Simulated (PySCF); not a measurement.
Al(H)2(Me)(AsH3) (CH8AlAs), SMILES [AsH3].[CH3][AlH2] (of its parts, which are bonded in the computed structure), neutral, multiplicity 1. Atoms are numbered in the order given.

```xyz
11

Al     0.7903    -1.3660     0.0000
H      1.6133    -1.2469     1.3687
H      1.6133    -1.2469    -1.3687
C     -0.9472    -2.3058     0.0000
H     -0.7904    -3.3995     0.0000
H     -1.5555    -2.0766    -0.8921
H     -1.5555    -2.0766     0.8921
As    -0.0880     1.0985     0.0000
H     -0.9556     1.5766     1.1346
H     -0.9556     1.5766    -1.1346
H      0.8978     2.2363     0.0000
```

Geometry optimised at ωB97X-D3(BJ)/def2-SVP. The structure was generated by enumeration; whether it is a known compound was not checked.

Level of theory: PySCF with TDA-ωB97X/def2-SVPD.

Vertical excitations.  State labels are in the subgroup Cs.

```
state  symmetry  energy (eV)  λ (nm)      f                                                                    main pairs
-----  --------  -----------  ------  -----  ----------------------------------------------------------------------------
S1           A"         6.80     182  0.002                                          HOMO−1→LUMO 43 %, HOMO−1→LUMO+1 31 %
S2           A'         6.93     179  0.065           HOMO→LUMO 35 %, HOMO→LUMO+1 33 %, HOMO→LUMO+3 12 %, HOMO→LUMO+5 7 %
S3           A'         7.24     171  0.102                                              HOMO→LUMO+1 58 %, HOMO→LUMO 21 %
S4           A"         7.39     168  0.004  HOMO−1→LUMO+1 35 %, HOMO→LUMO+2 20 %, HOMO−2→LUMO+2 16 %, HOMO−1→LUMO+4 12 %
S5           A'         7.48     166  0.022                      HOMO−2→LUMO+1 53 %, HOMO−2→LUMO 16 %, HOMO−1→LUMO+2 12 %
S6           A"         7.55     164  0.002                                          HOMO→LUMO+2 61 %, HOMO−2→LUMO+2 26 %
S7           A'         7.60     163  0.023   HOMO−1→LUMO+2 33 %, HOMO−2→LUMO 31 %, HOMO−2→LUMO+1 17 %, HOMO−2→LUMO+3 8 %
S8           A"         7.69     161  0.062     HOMO−2→LUMO+2 42 %, HOMO−1→LUMO 22 %, HOMO−1→LUMO+1 15 %, HOMO→LUMO+2 7 %
S9           A'         7.71     161  0.340          HOMO−1→LUMO+2 42 %, HOMO−2→LUMO 36 %, HOMO→LUMO+3 7 %, HOMO→LUMO 6 %
S10          A"         7.81     159  0.105                                          HOMO−1→LUMO+3 74 %, HOMO−1→LUMO 12 %
T1           A"         6.43     193      0                      HOMO−2→LUMO+2 37 %, HOMO−1→LUMO 26 %, HOMO−1→LUMO+1 16 %
T2           A'         6.49     191      0                                        HOMO−2→LUMO+1 59 %, HOMO−2→LUMO+3 12 %
T3           A'         6.58     188      0                                              HOMO→LUMO+1 53 %, HOMO→LUMO 14 %
T4           A"         6.64     187      0                      HOMO−2→LUMO+2 52 %, HOMO−1→LUMO 15 %, HOMO−1→LUMO+1 12 %
```
Triplets are in the Tamm–Dancoff approximation.
